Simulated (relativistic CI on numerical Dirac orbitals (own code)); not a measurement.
Computed by Dirac-Coulomb-Breit CI, orbitals from a KLI potential per configuration, model QED (radiative potential, 1s self-energy scaled to tabulated hydrogen-like ionisation energies), unscaled Slater integrals (own radial code, finite nucleus).

The strongest absorption lines from the ground level of an ion, among the configurations computed and to levels below about 22000 eV (vacuum wavelength in Å, gf): 0.5690 (0.23), 0.6746 (0.48), 0.7007 (0.17), 0.7186 (0.95), 0.7423 (0.29), 0.8865 (2.3), 0.9036 (0.13), 1.0055 (0.19).

Q: Which ion is it?
A. Th78+
B. Bi73+
C. Th80+
D. Bk87+

A: C. Th80+ has 10 electrons and the ground level 2s²2p⁶ ¹S0; the strongest line goes to 2s²2p⁵3d ¹P°1. The pattern of lines fixes the number of electrons, and along that sequence the line energies rise steadily with the charge (about as its square where n changes within one kind of shell, about linearly where n is kept but much faster in heavy ions where fine structure, which grows about as Z⁴, sets the gap, and irregularly where shells cross), which fixes Z. Configurations outside the model, such as inner-shell arrays, can give stronger lines. At this charge energies of transitions that change n are usually good to better than 1 %, and those within a shell (Δn = 0) to a few per cent.

LS names give the leading component of a level, which can be under half, so a name can repeat, a term be missing and a line seem to break the LS rules.

The run behind this took 0.65 s of wall time on one thread (processor not recorded).
